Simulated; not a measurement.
Values are calculated unless marked as measured or tabulated.
Ionisation of the hassium ion Hs2+, [Rn] 5f14 6d5 7s1, to Hs3+, [Rn] 5f14 6d4 7s1, under several functionals. Scalar-relativistic Kohn-Sham, spin-polarised, spherical densities, finite nucleus; open shells are filled with parallel spins first (spin-orbit coupling, left out, can overturn this in heavy ions); a radial shooting solver on a logarithmic mesh with Libxc functionals.

LDA (Slater exchange, Perdew-Zunger correlation): E(Hs2+) (hartree) -42504.1894; Exc (hartree) -616.1531; IE (eV) 29.897; -e(HOMO) (eV) 24.473; <r> HOMO (bohr) 1.883; IE error (eV) +0.597
OLYP: E(Hs2+) (hartree) -42536.8683; Exc (hartree) -649.0305; IE (eV) 29.778; -e(HOMO) (eV) 24.320; <r> HOMO (bohr) 1.867; IE error (eV) +0.478
PBEsol: E(Hs2+) (hartree) -42514.7733; Exc (hartree) -626.6004; IE (eV) 29.837; -e(HOMO) (eV) 24.410; <r> HOMO (bohr) 1.879; IE error (eV) +0.537
SOGGA: E(Hs2+) (hartree) -42513.9089; Exc (hartree) -625.7304; IE (eV) 29.762; -e(HOMO) (eV) 24.339; <r> HOMO (bohr) 1.879; IE error (eV) +0.462
B86b exchange with PBE correlation: E(Hs2+) (hartree) -42526.6295; Exc (hartree) -638.2887; IE (eV) 29.803; -e(HOMO) (eV) 24.384; <r> HOMO (bohr) 1.880; IE error (eV) +0.503
BLYP: E(Hs2+) (hartree) -42525.8058; Exc (hartree) -637.4284; IE (eV) 29.398; -e(HOMO) (eV) 23.969; <r> HOMO (bohr) 1.884; IE error (eV) +0.098
AM05: E(Hs2+) (hartree) -42505.5400; Exc (hartree) -617.5618; IE (eV) 29.821; -e(HOMO) (eV) 24.395; <r> HOMO (bohr) 1.879; IE error (eV) +0.521
LDA (Slater exchange, Perdew-Wang correlation): E(Hs2+) (hartree) -42504.1779; Exc (hartree) -616.1423; IE (eV) 29.933; -e(HOMO) (eV) 24.505; <r> HOMO (bohr) 1.882; IE error (eV) +0.633
Wu-Cohen GGA: E(Hs2+) (hartree) -42521.7878; Exc (hartree) -633.4769; IE (eV) 29.836; -e(HOMO) (eV) 24.411; <r> HOMO (bohr) 1.880; IE error (eV) +0.536
MS2 meta-GGA: E(Hs2+) (hartree) -42523.8829; Exc (hartree) -633.1369; IE (eV) 29.835; -e(HOMO) (eV) 24.419; <r> HOMO (bohr) 1.879; IE error (eV) +0.535
revPBE: E(Hs2+) (hartree) -42525.1128; Exc (hartree) -636.8348; IE (eV) 29.755; -e(HOMO) (eV) 24.335; <r> HOMO (bohr) 1.879; IE error (eV) +0.455

NIST Atomic Spectra Database: 29.3 eV (semi-empirical). Closest: BLYP. The Delta-SCF values span 0.54 eV, the total energies 32.69 hartree. The highest occupied level is 6d. Open shells are spherical and high-spin; term and fine-structure splittings are not resolved. Spin-orbit splitting is averaged out at the scalar-relativistic level.

Timing: 22 timed runs behind this needed 0.32 to 0.4 s of wall time each (median 0.39 s), on one thread (processor not recorded).
